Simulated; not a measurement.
Species: neutral lawrencium. Configuration: [Rn] 5f13 6d1 7s2 7p1 (not the ground configuration). All-electron calculation, Dirac Kohn-Sham, PBEsol, spin-unpolarised, spherical densities, point nucleus; open shells fill j = l - 1/2 first. Program: a radial shooting solver on a logarithmic mesh with Libxc functionals.

Radial electron density D(r) = 4 pi r^2 rho(r):

```
   r/bohr * D(r) (the largest magnitude, 202, reaches the edge; | marks zero)
 0.001571 |                   *
 0.002198 |                          *
 0.003076 |                                  *
  0.00427 |                                         *
 0.005975 |                                              *
 0.008361 |                                             *
   0.0117 |                                         *
  0.01624 |                                       *
  0.02273 |                                             *
   0.0318 |                                                      *
   0.0445 |                                                   *
  0.06178 |                                             *
  0.08645 |                                                    *
    0.121 |                                                  *
   0.1693 |                                    *
    0.235 |                                         *
   0.3288 |                            *
   0.4601 |               *
   0.6439 |              *
   0.8939 |        *
    1.251 |    *
     1.75 | *
    2.449 |*
      3.4 *
    4.758 *
    6.658 *
    9.316 *
    12.93 *
```

D(r) has 5 maxima, at r = 0.00690, 0.0353, 0.101, 0.243, 0.540 bohr, and minima at 0.0152, 0.0623, 0.175, 0.507 bohr, inside which lie 2.14, 10.72, 30.24, 64.42 electrons.

Run time: the calculation behind this took 0.28 s of wall time on one thread (processor not recorded).
